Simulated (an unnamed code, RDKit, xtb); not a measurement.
System: C₂H₃, charge 1, multiplicity 1. SMILES: [CH][CH2+]

Atoms: C1, C2, H3, H4, H5. Bonds: C1-C2, C1-H4, C1-H5, C2-H3.

This is the vinyl cation in its classical, Y-shaped form (H₂C=CH⁺, linear C1-C2-H3), not the H-bridged form. MMFF94 and UFF take their atom types from the SMILES as written, with a C–C single bond, so their C1-C2 lengths are those of a single bond; UFF also ends with C1-C2-H3 bent.

Optimised bond lengths (Å) and angles (degrees) at several levels: GFN-FF with xtb; MMFF94 with RDKit; UFF with RDKit; GFN2-xTB with xtb; HF/def2-TZVP with the unnamed code; SVWN5/def2-TZVP with the unnamed code; B3LYP-D3(BJ)/def2-TZVP with the unnamed code.

```tsv
coordinate	GFN-FF	MMFF94	UFF	GFN2-xTB	HF/def2-TZVP	SVWN5/def2-TZVP	B3LYP-D3(BJ)/def2-TZVP
C1-C2	1.338	1.416	1.491	1.234	1.254	1.246	1.252
C1-H4	1.086	1.084	1.085	1.101	1.086	1.118	1.101
C2-H3	1.084	1.066	1.110	1.072	1.072	1.096	1.081
C2-C1-H4	120.5	120.3	120.5	128.6	119.9	122.6	121.4
H4-C1-H5	119.0	119.5	119.7	102.6	120.2	114.8	117.1
```
